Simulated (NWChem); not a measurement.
```csv
,SMILES,formula,geometry optimised at
A,FB1C=NCO1,C2H3BFNO,PBE0/def2-SVP
B,[Cl][Ba][Cl],BaCl2,PBE-D3(BJ)/def2-SVP
C,F[SiH2]C(F)F,CH3F3Si,PBE0/def2-SVP
D,C(F)(F)([SiH3])F,CH3F3Si,PBE0/def2-SVP
```

Rank by dipole moment, lowest first, as NWChem gives it at PW6B95/def2-SVP; def2 core potentials past Kr. Flexible species stand in one conformer each, which need not be the lowest.

A (0.87 D), D (2.01 D), C (2.72 D), B (7.65 D)
